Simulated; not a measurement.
Ideal-gas functions of ClH₃NO₂V, SMILES `[NH2][V](=[O])([OH])[Cl]` at 500 K and 1 bar, from a frequency run at PBE0-D4/def2-TZVP.

Molar mass 135.43 g/mol, point group C1 (symmetry number 1), electronic degeneracy 1, moments of inertia 135.021, 225.585, 244.437 u Å². Harmonic wavenumbers (cm⁻¹, unscaled): 165, 176, 223, 255, 273, 309, 430, 477, 507, 609, 641, 758, 797, 1158, 1527, 3565, 3680, 3869.

Use S(trans) = R[1.5 ln M + 2.5 ln T − 1.1517]; rotational temperatures θ = 24.2544 K / I; S(rot) = R[ln(√π/σ · √(T³/θAθBθC)) + 1.5]; for each mode x = 1.438777 ν̃/T, S = R[x/(eˣ − 1) − ln(1 − e⁻ˣ)] and H = RT x/(eˣ − 1); 1 cm⁻¹ = 0.0119627 kJ/mol; R = 8.31446 J/(mol·K).

Question: By hand: the entropy, in J/(mol·K).

Answer: Translation 180.8. Rotation: θ = 0.1796, 0.1075, 0.0992 K, giving 120.8. Vibration, mode by mode: 14.59, 14.06, 12.14, 11.07, 10.53, 9.56, 7.05, 6.30, 5.87, 4.64, 4.31, 3.30, 3.02, 1.33, 0.56, 0.00, 0.00, 0.00, in all 108.4. Electronic 0.0. Sum 410.0 J/(mol·K).

Question: By hand: H − E and G − E in kJ/mol, counted from the electronic energy.

Answer: Zero-point energy ½ × 19419 × 0.0119627 = 116.2; thermal vibration 29.4; translation, rotation and pV give 4 RT = 16.6. H − E = 162.2 kJ/mol, and G − E = 162.2 − 500 × 410.0/1000 = -42.8 kJ/mol.

Vibration gives 26 % of the entropy. The sum counts one conformer and one mirror image; others add a mixing term.

Wall times of runs on this molecule (8 atoms): PBE0-D4/def2-TZVP relaxation, 22 s; PBE0-D4/def2-TZVP vibrational analysis, 98 s. They ran on 4 threads of Intel Xeon Platinum 8488C. The hosts were shared, so the times are rough. The program was a development build.
